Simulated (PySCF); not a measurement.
Gas-phase reaction: Br2 + 2 C2F4 ⇌ 2 CF3Br + 2 CF

Method: PySCF energies (xtb for GFN2) plus ideal-gas RRHO corrections (1 bar). † marks an energy on the PBE0/def2-TZVP geometry and frequencies; other levels use their own. MP2 freezes the core. 6-31G* has spherical d functions here. Open shells (unrestricted): CF (multiplicity 2, electronic degeneracy 4); the rest are closed-shell singlets. GFN2 has no spin-polarisation term. Spin-orbit splitting is ignored; it lowers the true energy and changes the entropy of CF. B3LYP is the form with VWN-RPA correlation. Br: all electrons, no relativistic terms. MP2 isn't extrapolated to the basis-set limit; its ΔH°(298 K) is 495.9 kJ in def2-SVP and 499.1 kJ in def2-TZVPP. The harmonic model lacks anharmonicity and excited electronic states, which grow with temperature; levels with a mode under 35 cm⁻¹ are left out.

| level | ΔE electronic, kJ | ΔH°(298 K), kJ | ΔS°(298 K), J/K | ΔG°(1800 K), kJ |
|---|---|---|---|---|
| B3LYP/6-31G* | 525 | 506 | 177 | 191 |
| GFN2-xTB | 943 | 925 | 174 | 617 |
| HF/def2-TZVP† | 335 | 314 | 179 | -6 |
| MP2/def2-SVP† | 516 | 496 | 179 | 176 |
| PBE/def2-SVP | 586 | 567 | 175 | 256 |
| PBE/def2-TZVP† | 571 | 550 | 179 | 230 |
| PBE0/def2-QZVP† | 554 | 534 | 179 | 214 |
| PBE0/def2-SVP† | 562 | 541 | 179 | 221 |
| PBE0/def2-TZVP | 549 | 529 | 179 | 209 |
| LDA/def2-TZVP† | 673 | 652 | 179 | 332 |
| ωB97M-V/def2-TZVP† | 514 | 493 | 179 | 173 |
ΔH° is lowest at HF/def2-TZVP† and highest at GFN2-xTB. No reference value is set beside these.
